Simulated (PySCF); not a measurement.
Isomers of C7H9FGe, from PySCF, PBE0-D3(BJ)/def2-SVP geometry optimisation, gas phase. One conformer each, no zero-point energy, no frequencies.

Task: Which is lowest in electronic energy at this level?
A. `[F:1][CH2:2][c:3]1[cH:4][cH:5][c:6]([GeH3:7])[cH:8][cH:9]1` with F1–C2–C3–C4 -90°: A = 4258, B = 421.2, C = 398.8 MHz, dipole 1.51 D
B. `[CH2:1]=[C:2]([F:3])[Ge@H:4]1[CH:5]=[CH:6][CH:7]=[C:8]1[CH3:9]` with C1–C2–Ge4–C5 129°: A = 1789, B = 984.2, C = 844.7 MHz, dipole 1.10 D
C. `[CH2:1]=[CH:2][C:3]1=[CH:4][C:5]([F:6])=[CH:7][Ge@H:8]1[CH3:9]` with C1–C2–C3–C4 178°: A = 1625, B = 1007, C = 676.6 MHz, dipole 1.83 D
D. `[CH2:1]=[CH:2][CH2:3][Ge@H:4]1[CH:5]=[CH:6][CH:7]=[C:8]1[F:9]` with C1–C2–C3–Ge4 -100°, C2–C3–Ge4–C5 -40°: A = 1407, B = 1065, C = 934.4 MHz, dipole 1.34 D
E. `[CH2:1]=[C:2]([CH3:3])[C:4]1=[C:5]([F:6])[CH:7]=[CH:8][GeH2:9]1` with C1–C2–C4–C5 -179°: A = 1634, B = 1058, C = 650.0 MHz, dipole 0.88 D

Result: A. That is `FCC1=CC=[C]([GeH3])C=C1`, 24.0 kcal/mol below the next.

```tsv
SMILES	mapped SMILES	E (Eh)	relative (kcal/mol)	relative (kJ/mol)	dipole (D)
FCc1cc[c]([GeH3])cc1	[F:1][CH2:2][c:3]1[cH:4][cH:5][c:6]([GeH3:7])[cH:8][cH:9]1	-2447.79254	0.0	0.0	1.51
C=C[C]1=CC(F)=[CH][Ge@H]1[CH3]	[CH2:1]=[CH:2][C:3]1=[CH:4][C:5]([F:6])=[CH:7][Ge@H:8]1[CH3:9]	-2447.75426	24.0	100.5	1.83
C=C(C)[C]1=C(F)C=[CH][GeH2]1	[CH2:1]=[C:2]([CH3:3])[C:4]1=[C:5]([F:6])[CH:7]=[CH:8][GeH2:9]1	-2447.74610	29.1	122.0	0.88
C=[C](F)[Ge@H]1[CH]=CC=[C]1C	[CH2:1]=[C:2]([F:3])[Ge@H:4]1[CH:5]=[CH:6][CH:7]=[C:8]1[CH3:9]	-2447.73456	36.4	152.2	1.10
C=C[CH2][Ge@H]1[CH]=CC=[C]1F	[CH2:1]=[CH:2][CH2:3][Ge@H:4]1[CH:5]=[CH:6][CH:7]=[C:8]1[F:9]	-2447.72999	39.3	164.2	1.34
```

As drawn, the lowest has an aromatic ring, which the highest lacks; the highest has a C=C bond outside aromatic rings, which the lowest lacks.

Cost: 5 timed runs behind this (PBE0-D3(BJ)/def2-SVP geometry optimisation; inputs of 18 atoms) needed 3.9 to 11 min of wall time each (median 8.1 min), on one thread of Arm Neoverse N1 or Intel Xeon at 2.5 GHz. The hosts were shared, so the times are rough.
